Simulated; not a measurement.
Energy profile

The step: C₂H₄FI (FCCI) → C₂H₃F (C=CF) + HI; bonds formed: I1–H8; bonds broken: I1–C2, C5–H8 (atoms numbered as in the saddle structure below).

```tsv
atom	x (Å)	y (Å)	z (Å)
I1	-2.1840	-0.6795	1.2808
C2	0.3927	-0.6941	-0.3001
H3	-0.1793	-1.1878	-1.0734
H4	0.9147	-1.3005	0.4298
C5	0.3800	0.6931	-0.2166
F6	1.2284	1.2802	0.6516
H7	0.1931	1.2994	-1.1025
H8	-0.7454	0.5892	0.3307
```

Electronic energies by CCSD(T) at an estimated basis limit (MP2 extrapolated from triple and quadruple zeta, plus CCSD(T) − MP2 in triple zeta), on PBE0-D4/def2-TZVP structures; C2H4FI, singlet; no counterpoise correction. Computed with an electronic-structure code (basis: def2-TZVPP and def2-QZVPP); correlated methods freeze the cores. Filled d shells of the heavier atoms are correlated. Core potentials replace the inner electrons of the atoms past krypton. The def2 sets are not built for correlating such inner shells, so the correlated values are less sure here. Extrapolation: Hartree–Fock as exp(−7.88 √X), correlation as X^−2.97.

(1) Give the profile in eV, counted from the start structure. (An estimate is asked for; the value comes from the calculation.)

No T1 diagnostic of these runs exceeds 0.033. The T1 diagnostic is large here, which may signal multireference character or strong orbital relaxation, so CCSD(T) is less sure.

Answers

(1) The calculation gives:
```
                                                                                            point     eV
                                                                                  start structure  0.000
                                                                                           saddle  2.824
                                                                                    end structure  0.916
separated: HI (I1, H8; singlet) + C2H3F (linked as [CH2][CH][F]; C2, H3, H4, C5, F6, H7; singlet)  0.993
```

For scale, one of the runs: CCSD(T)/def2-TZVPP, 199 basis functions (an equivalent command: `dft run in.yaml --threads 4`). The run took 84 s on 4 CPU threads (shared host), with 2.9 GiB of host memory at its peak.
